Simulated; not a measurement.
Cn, 112 electrons, occupied as [Rn] 5f14 6d10 7s1 6f1 (a chosen configuration; the ground configuration is not known).

All-electron calculation, Dirac Kohn-Sham, B86b exchange with PBE correlation, spin-unpolarised, spherical densities, point nucleus; open shells fill j = l - 1/2 first. Program: a radial shooting solver on a logarithmic mesh with Libxc functionals.

Energy parts (hartree):
part                        energy
total                  -47526.6764
kinetic                 69641.4832
electron-nucleus      -133348.2504
Hartree                 16889.1591
exchange-correlation     -709.0685

Orbitals (lengths in bohr, moments of r in powers of bohr; r(max) is where P^2 peaks):
| orbital | occ. | eigenvalue (hartree) | <r^4> | r(max) | small-component weight |
|---|---|---|---|---|---|
| 1s1/2 | 2 | -7092.047 | 6.071e-08 | 0.005187 | 2.09e-01 |
| 2s1/2 | 2 | -1441.448 | 7.291e-06 | 0.03435 | 5.16e-02 |
| 2p1/2 | 2 | -1395.364 | 3.860e-06 | 0.02249 | 5.17e-02 |
| 2p3/2 | 4 | -994.4332 | 0.00001174 | 0.03458 | 3.88e-02 |
| 3s1/2 | 2 | -385.7231 | 0.0002646 | 0.09919 | 1.81e-02 |
| 3p1/2 | 2 | -365.4847 | 0.0002161 | 0.09052 | 1.80e-02 |
| 3p3/2 | 4 | -268.5097 | 0.0004812 | 0.1139 | 1.42e-02 |
| 3d3/2 | 4 | -240.4372 | 0.0002893 | 0.08612 | 1.41e-02 |
| 3d5/2 | 6 | -223.9970 | 0.0003536 | 0.09180 | 1.33e-02 |
| 4s1/2 | 2 | -110.0843 | 0.004988 | 0.2200 | 7.03e-03 |
| 4p1/2 | 2 | -100.6198 | 0.004859 | 0.2150 | 6.91e-03 |
| 4p3/2 | 4 | -73.01190 | 0.009660 | 0.2578 | 5.44e-03 |
| 4d3/2 | 4 | -59.37101 | 0.009150 | 0.2438 | 5.20e-03 |
| 4d5/2 | 6 | -54.94806 | 0.01077 | 0.2547 | 4.90e-03 |
| 4f5/2 | 6 | -37.04794 | 0.008827 | 0.2082 | 4.55e-03 |
| 4f7/2 | 8 | -35.74787 | 0.009523 | 0.2129 | 4.43e-03 |
| 5s1/2 | 2 | -28.57492 | 0.07260 | 0.4388 | 2.66e-03 |
| 5p1/2 | 2 | -24.44428 | 0.08020 | 0.4440 | 2.53e-03 |
| 5p3/2 | 4 | -16.56039 | 0.1585 | 0.5246 | 1.93e-03 |
| 5d3/2 | 4 | -10.85265 | 0.2104 | 0.5423 | 1.69e-03 |
| 5d5/2 | 6 | -9.74589 | 0.2503 | 0.5648 | 1.57e-03 |
| 6s1/2 | 2 | -5.28278 | 1.282 | 0.8708 | 7.86e-04 |
| 6p1/2 | 2 | -3.82531 | 1.751 | 0.9176 | 6.82e-04 |
| 5f5/2 | 6 | -3.03149 | 0.5554 | 0.6083 | 1.14e-03 |
| 5f7/2 | 8 | -2.79979 | 0.6152 | 0.6208 | 1.09e-03 |
| 6p3/2 | 4 | -2.20475 | 4.244 | 1.115 | 4.48e-04 |
| 6d3/2 | 4 | -0.64387 | 16.23 | 1.345 | 2.51e-04 |
| 7s1/2 | 1 | -0.59649 | 56.79 | 2.028 | 1.20e-04 |
| 6d5/2 | 6 | -0.52333 | 22.90 | 1.431 | 2.14e-04 |
| 6f5/2 | 1 | -0.01618 | 140700 | 16.57 | 8.69e-07 |
| 6f7/2 | 0 | -0.01618 | 140800 | 16.57 | 8.69e-07 |

The highest occupied level is 6f5/2 at -0.440 eV. The density falls to 0.001 e/bohr^3 at r = 4.00 bohr. Summed over all electrons, <r^2> = 392.6 bohr^2, which gives a Langevin (diamagnetic) susceptibility term of -311 x 10^-6 cm^3/mol.

Cost: the calculation behind this needed 0.33 s on one thread (processor not recorded).
